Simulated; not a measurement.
Program: an electronic-structure code.

input.yaml

```yaml
accuracy: low
crystal:
  lattice:
    - [0.0, 5.43, 5.43]
    - [5.43, 0.0, 5.43]
    - [5.43, 5.43, 0.0]
  atoms:
    - { symbol: Si, position: [0.04141045, -0.04838977, 0.04213373] }
    - { symbol: Si, position: [0.13771336, 0.11671304, 0.15762732] }
    - { symbol: Si, position: [-0.00332275, -0.06342458, 0.52709456] }
    - { symbol: Si, position: [0.22030412, -0.04427782, 0.69783496] }
    - { symbol: Si, position: [-0.01313417, 0.47427269, -0.00173514] }
    - { symbol: Si, position: [0.08403346, 0.62038416, 0.13021428] }
    - { symbol: Si, position: [-0.03146096, 0.44218963, 0.4910876] }
    - { symbol: Si, position: [0.06268728, 0.57510957, 0.63253898] }
    - { symbol: Si, position: [0.50792128, 0.03237919, 0.03940236] }
    - { symbol: Si, position: [0.67614295, 0.15509197, 0.12140728] }
    - { symbol: Si, position: [0.52017978, 0.0845002, 0.49353408] }
    - { symbol: Si, position: [0.6406452, 0.1696498, 0.67331731] }
    - { symbol: Si, position: [0.48069296, 0.55509343, -0.0138492] }
    - { symbol: Si, position: [0.6398999, 0.66631945, 0.09432024] }
    - { symbol: Si, position: [0.42878311, 0.53928959, 0.49231591] }
    - { symbol: Si, position: [0.52916769, 0.6890433, 0.59972192] }
    - { symbol: O, position: [0.86024574, 0.28639628, 0.5112227], spin: 1.0 }
magnetization:
  spin_polarized: true
basis:
  ecutwfc: 420.0
kpoints:
  mp_grid: { grid: [2, 2, 2] }
hamiltonian:
  xc: pbe
  dispersion: d3bj
  pseudopotentials: { kind: paw, paw: { folder: soft_1 } }
scf:
  occupations: { method: fermi_dirac, width: 0.05 }
  lower_state_search: "off"
  max_iter: 94
md:
  timestep: -0.5
  n_steps: 25
  ensemble: nve
  temperature: 1680.0
  initial_velocities: maxwell_boltzmann
  seed: 994292
```

Run as:

```bash
$ dft run input.yaml --threads 1 --pin off --max-ram 3072MiB --backend cpu --events-out ev --progress --plain --runs-dir out
```

Task: What does the program answer?

Result: The input was rejected before any iteration.

```
Error: invalid value for `md.timestep`: must be finite and > 0; got -0.5 fs
```

Timing: the PBE-D3(BJ) dynamics run behind this (17 atoms in its input) lasted 0.04 s of wall time on one thread of Arm Neoverse N1. The host was shared with other jobs. The program was a development build.
